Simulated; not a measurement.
Reactions of H3NbO4 (`[O]=[Nb]([OH])([OH])[OH]`).

Program: an electronic-structure code. Geometries: PBE0-D4/def2-TZVP. ΔE: electronic, gas phase. CBS: MP2 limit from def2 TZ/QZ plus the TZ coupled-cluster correction, frozen cores. This one scheme is used for every species. def2 core potentials past Kr. For Nb outer-core shells are correlated without core-valence functions, which leaves a few kJ/mol of doubt a bond. Each species was taken in one conformer, which may not be the lowest.

Question: Order these by ΔE at CCSD(T)/CBS, lowest first. (Best estimate.)
A. `[O]=[Nb]([OH])([OH])[OH]` + H–F → `[O]=[Nb]([OH])([OH])[F]` + H₂O
B. `[O]=[Nb]([OH])([OH])[OH]` + NH₃ → `[NH2][Nb](=[O])([OH])[OH]` + H₂O
C. `[O]=[Nb]([OH])([OH])[OH]` + CH₄ → `[CH3][Nb](=[O])([OH])[OH]` + H₂O

Answer: A (-8.5 kcal/mol), B (+15.6 kcal/mol), C (+33.8 kcal/mol).

Largest T1 diagnostic: 0.022, for `[O]=[Nb]([OH])([OH])[OH]`.

Wall times of runs on species here: PBE0-D4/def2-TZVP relaxation (8 runs), 0.76 s to 3.2 min each. They ran on 2 to 4 threads of various AMD EPYC and Arm Neoverse processors (where recorded). Some shared hosts; development build.
